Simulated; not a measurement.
Starting geometry of a relaxation: [H9Si5]+, multiplicity 3.

```xyz
14

Si     0.1124     2.0291     0.3224
Si     1.9711     0.5909     0.4509
Si     0.9746    -1.5847     0.3815
Si    -1.2714    -1.3906    -0.3785
Si    -1.8067     0.8718    -0.5832
H      0.1163     3.4466     0.6805
H      2.7735     0.9058     1.7069
H      2.8248     0.9255    -0.6953
H      1.7585    -2.4165    -0.5791
H      1.0687    -2.2094     1.6427
H     -1.5038    -2.0115    -1.6652
H     -2.1631    -2.0058     0.5887
H     -1.8667     1.3997    -1.9942
H     -2.9882     1.4490     0.1218
```
Charge +1, spin multiplicity 3.

What does the optimisation end at, by PBE0/def2-TZVP, unrestricted as run?

After 18 energy evaluations the energy has fallen by 0.59 eV and the intended bonds are there. The end point (C1): very flat minimum (lowest mode 6i cm⁻¹; its symmetry is not resolved).

Final geometry:
Distances (Å): Si1–Si2 2.464, Si1–Si5 2.461, Si1–H6 1.489, Si2–Si3 2.352, Si2–H7 1.489, Si2–H8 1.484, Si3–Si4 2.355, Si3–H9 1.484, Si3–H10 1.483, Si4–Si5 2.353, Si4–H11 1.484, Si4–H12 1.482, Si5–H13 1.484, Si5–H14 1.489; angles (°): Si2–Si1–Si5 87.2, Si2–Si1–H6 117.6, Si5–Si1–H6 117.8, Si1–Si2–Si3 99.0, Si1–Si2–H7 97.5, Si1–Si2–H8 106.9, Si3–Si2–H7 122.3, Si3–Si2–H8 115.6, H7–Si2–H8 111.4, Si2–Si3–Si4 102.2, Si2–Si3–H9 108.0, Si2–Si3–H10 107.7, Si4–Si3–H9 113.9, Si4–Si3–H10 111.7, H9–Si3–H10 112.6, Si3–Si4–Si5 103.1, Si3–Si4–H11 113.0, Si3–Si4–H12 112.0, Si5–Si4–H11 107.2, Si5–Si4–H12 108.0, H11–Si4–H12 112.7, Si1–Si5–Si4 101.0, Si1–Si5–H13 106.5, Si1–Si5–H14 96.5, Si4–Si5–H13 116.0, Si4–Si5–H14 121.5, H13–Si5–H14 111.4.

At this level the state lies 1.67 eV above the end found at multiplicity 1. At the end point <S²> = 2.01. Bonds are judged by distance (1.2 times the sum of covalent radii, 1.32 for bridging hydrogen, 1.5 where pieces are held stiffly; atoms across a flat four-ring of two O, N, S or halogen bridges, and doubly bridged s-block atoms, are not joined).
